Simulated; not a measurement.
Consider the ligand exchange at a B–O bond: `CCOBO` + `O[SiH2][SiH3]` → `OBO[SiH2][SiH3]` + `CCO`.

Calculated with an electronic-structure code (gas phase, PBE0-D4/def2-TZVP geometries, no zero-point term in ΔE). CCSD(T)/CBS is the MP2 limit (def2-TZVPP, def2-QZVPP) plus CCSD(T) − MP2 in def2-TZVPP, frozen cores. DFT in def2-TZVPP. B3LYP here is the variant with VWN-RPA as its local correlation; programs differ in this. One conformer a species, not always the lowest.

Is it downhill or uphill in electronic energy at CCSD(T)/CBS, and by how much? (An estimate is asked.)

The program gave: Nearly level: ΔE = 0.0 kcal/mol.

What do these levels give: PBE0-D4, B3LYP-D4, ωB97X-V, ωB97M-V, r2SCAN, PBE0, B3LYP, MP2/def2-TZVPP, SCS-MP2/def2-TZVPP, CCSD/def2-TZVPP, SCS-MP2/def2-QZVPP, CCSD/CBS(def2)? (An estimate is asked.)

The calculation gave: PBE0-D4 0.1, B3LYP-D4 0.1, ωB97X-V 0.1, ωB97M-V 0.1, r2SCAN 0.4, PBE0 0.4, B3LYP 0.7, MP2/def2-TZVPP 0.2, SCS-MP2/def2-TZVPP 0.1, CCSD/def2-TZVPP -0.1, SCS-MP2/def2-QZVPP 0.2, CCSD/CBS(def2) 0.0 kcal/mol.

Largest T1 diagnostic among the species: 0.013.

Wall times of runs on species here (9 to 12 atoms): PBE0-D4/def2-TZVPP single point (4 runs), 2.2 to 3 s each; PBE0-D4/def2-TZVP vibrational analysis (3 runs), 63 s to 2.8 min each. They ran on 2 to 4 threads of various AMD EPYC, Arm Neoverse and Intel Xeon processors (where recorded). Some hosts were shared, and the program was a development build.
